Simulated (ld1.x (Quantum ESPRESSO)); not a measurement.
**chromium (Cr) ultrasoft: all-electron and pseudo phase curves**

```json
{
 "Element": "chromium",
 "Generator": "ld1.x (Quantum ESPRESSO) 7.5",
 "Type": "ultrasoft",
 "Functional": "LDA (PZ)",
 "Relativity": "fully relativistic",
 "Frozen core": "[Ne]",
 "Valence charge": "14",
 "Reference configuration": "3s2 3p6 3d4 4s0 4p0 (charge +2)",
 "Partial waves": "3s (bound): rcut 1.20, rcutus 1.65 bohr; 4s (bound, empty): rcut 1.20, rcutus 1.65 bohr; 3p (bound): rcut 1.35, rcutus 1.60 bohr; 4p (bound, empty): rcut 1.35, rcutus 1.60 bohr; 3d (bound): rcut 1.70, rcutus 1.80 bohr; 3d channel at 0.2 Ry: rcut 1.70, rcutus 1.80 bohr",
 "Local potential": "all-electron potential smoothed inside 1.20 bohr (lloc = -1)",
 "Core correction": "Bessel-smoothed model core inside 0.88 bohr",
 "Augmentation charge": "PSQ, inside the norm-conserving radii"
}
```

Open shells are filled in proportion to 2j + 1 (rel_dist='average').

The phase is arctan(r·u′/u) with u = r·R(r), unwrapped; energies in Ry, scanned from -9 to 5 Ry. A pole is an energy at which the radial function vanishes at the test radius. The pseudo phase is shifted by a multiple of π to meet the all-electron one at the reference energy, and phase errors are pseudo minus all-electron; the curves can meet again beyond the range given. Levels narrower than the energy grid can be missing from the lists of poles.

**Question.** For each channel, where are the poles, and over which energies does the pseudopotential scatter like the atom?

**Answer.**

```csv
channel,radius (bohr),reference energy (Ry),"poles, all-electron","poles, pseudo",unbroken range about the reference energy with phases within 0.05 rad,phase error 1 Ry above the reference energy (rad)
s,1.95,-1.38,"-6.80, 5.00",-6.80,the whole range,+0.001
p1/2,1.95,-0.99,-4.67,"-4.64, -3.92, 4.12",-3.4 to 0.1,-0.037
p3/2,1.95,-0.99,-4.58,"-4.30, 4.39",-3.9 to 0.2,-0.028
d3/2,1.95,-1.71,-1.09,"-1.10, 4.61",below 1.6,-0.001
d5/2,1.95,-1.70,-1.08,"-1.09, 4.63",below 1.6,-0.001
```

The ghost test of this file was not conclusive. Its overlap operator is not positive definite in a basis up to 400 Ry (lowest eigenvalue p1/2 -1.94, p3/2 -1.65), so the file is unfit for use: the generalised eigenproblem breaks down once the basis is large enough, and its test numbers describe a broken file.

Phases in the d5/2 channel:

```json
{"E (Ry)": "-9.00", "all-electron": "1.386", "pseudo": "1.381"}
{"E (Ry)": "-8.52", "all-electron": "1.380", "pseudo": "1.375"}
{"E (Ry)": "-8.04", "all-electron": "1.373", "pseudo": "1.368"}
{"E (Ry)": "-7.56", "all-electron": "1.365", "pseudo": "1.360"}
{"E (Ry)": "-7.08", "all-electron": "1.357", "pseudo": "1.351"}
{"E (Ry)": "-6.60", "all-electron": "1.347", "pseudo": "1.341"}
{"E (Ry)": "-6.12", "all-electron": "1.335", "pseudo": "1.330"}
{"E (Ry)": "-5.64", "all-electron": "1.321", "pseudo": "1.316"}
{"E (Ry)": "-5.16", "all-electron": "1.305", "pseudo": "1.299"}
{"E (Ry)": "-4.68", "all-electron": "1.284", "pseudo": "1.278"}
{"E (Ry)": "-4.20", "all-electron": "1.256", "pseudo": "1.250"}
{"E (Ry)": "-3.72", "all-electron": "1.218", "pseudo": "1.212"}
{"E (Ry)": "-3.24", "all-electron": "1.157", "pseudo": "1.151"}
{"E (Ry)": "-2.76", "all-electron": "1.040", "pseudo": "1.034"}
{"E (Ry)": "-2.28", "all-electron": "0.703", "pseudo": "0.696"}
{"E (Ry)": "-1.80", "all-electron": "-0.701", "pseudo": "-0.702"}
{"E (Ry)": "-1.32", "all-electron": "-1.452", "pseudo": "-1.453"}
{"E (Ry)": "-0.84", "all-electron": "-1.649", "pseudo": "-1.651"}
{"E (Ry)": "-0.36", "all-electron": "-1.754", "pseudo": "-1.754"}
{"E (Ry)": "0.12", "all-electron": "-1.837", "pseudo": "-1.837"}
{"E (Ry)": "0.60", "all-electron": "-1.925", "pseudo": "-1.926"}
{"E (Ry)": "1.08", "all-electron": "-2.039", "pseudo": "-2.046"}
{"E (Ry)": "1.56", "all-electron": "-2.214", "pseudo": "-2.255"}
{"E (Ry)": "2.04", "all-electron": "-2.527", "pseudo": "-2.710"}
{"E (Ry)": "2.52", "all-electron": "-3.086", "pseudo": "-3.573"}
{"E (Ry)": "3.00", "all-electron": "-3.718", "pseudo": "-4.185"}
{"E (Ry)": "3.48", "all-electron": "-4.107", "pseudo": "-4.453"}
{"E (Ry)": "3.96", "all-electron": "-4.314", "pseudo": "-4.593"}
{"E (Ry)": "4.44", "all-electron": "-4.435", "pseudo": "-4.683"}
{"E (Ry)": "4.92", "all-electron": "-4.514", "pseudo": "-4.752"}
```

Timing: the run behind this took 1.1 s on one thread (processor not recorded).
